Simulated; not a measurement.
Results of a calculation; reference values are marked as such.
All-electron atom: neutral tantalum in [Xe] 4f14 5d3 6s2 (the NIST ground configuration). Level of theory: Dirac Kohn-Sham, LDA (Slater exchange, Perdew-Wang correlation), spin-unpolarised, spherical densities, finite nucleus; open shells fill j = l - 1/2 first; Fermi nuclear charge, rms radius 5.3507 fm (a radial shooting solver on a logarithmic mesh with Libxc functionals).

Radial electron density D(r) = 4 pi r^2 rho(r):

r (bohr),D(r) (e/bohr)
0.001729,16.75
0.002343,25.63
0.003201,38.35
0.004339,54.36
0.00588,72.70
0.008033,90.50
0.01089,101.5
0.01475,102.0
0.02016,94.34
0.02732,92.08
0.03732,108.1
0.05058,130.0
0.06855,127.2
0.09365,105.0
0.1269,110.7
0.172,119.7
0.235,81.09
0.3185,62.14
0.4316,73.11
0.5897,51.01
0.7991,25.28
1.083,15.26
1.48,8.051
2.005,3.414
2.718,1.719
3.713,0.8383
5.032,0.2561
6.819,0.03777
9.316,0.002021

D(r) has 4 maxima, at r = 0.0128, 0.0575, 0.160, 0.428 bohr, and minima at 0.0248, 0.104, 0.301 bohr, inside which lie 2.02, 11.14, 29.82 electrons.

Timing: the calculation behind this took 0.22 s (wall time) on one thread (processor not recorded).
